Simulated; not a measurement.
The same redistribution along the group B, Al, Ga, In.

Program: an electronic-structure code. Geometries: PBE0-D4/def2-TZVP. ΔE: electronic, gas phase. CCSD(T)/CBS is the MP2 limit (def2-TZVPP, def2-QZVPP) plus CCSD(T) − MP2 in def2-TZVPP, frozen cores. This one scheme is used for every species. Functionals use def2-TZVPP. def2 core potentials past Kr. For Ga, In, Te outer-core shells are correlated without core-valence functions, which leaves a few kJ/mol of doubt a bond. Scalar relativity is left out up to krypton. Each species was taken in one conformer, which may not be the lowest.

```csv
reaction,CCSD/CBS(def2) (kcal/mol),HF/CBS(def2) (kcal/mol),ωB97M-V (kcal/mol),PBE0-D4 (kcal/mol)
`FB(F)[SiH3]` + `C[Te][SiH2]O` → `OB(F)F` + `C[Te][SiH2][SiH3]`,-17.5,-16.8,-17.0,-20.1
`[F][Al]([F])[SiH3]` + `C[Te][SiH2]O` → `[OH][Al]([F])[F]` + `C[Te][SiH2][SiH3]`,-10.1,-7.9,-9.1,-9.7
`[F][Ga]([F])[SiH3]` + `C[Te][SiH2]O` → `[OH][Ga]([F])[F]` + `C[Te][SiH2][SiH3]`,16.7,17.6,18.0,15.4
`[F][In]([F])[SiH3]` + `C[Te][SiH2]O` → `[OH][In]([F])[F]` + `C[Te][SiH2][SiH3]`,29.6,32.6,31.0,28.5
```

(1) Give the CCSD(T)/CBS values in the same order. (Best estimate.)

Largest T1 diagnostic: 0.018, for `[OH][In]([F])[F]`.

Answers

(1) Computed: -17.6, -10.4, 16.0, 28.3 kcal/mol.

Wall times of runs on species here (5 to 12 atoms): PBE0-D4/def2-TZVPP single point (10 runs), 0.75 to 4.7 s each; PBE0-D4/def2-TZVP vibrational analysis (8 runs), 20 s to 1.8 min each. They ran on 2 to 4 threads of various AMD EPYC, Arm Neoverse and Intel Xeon processors (where recorded). Some hosts were shared, so the times are rough. The program was a development build.
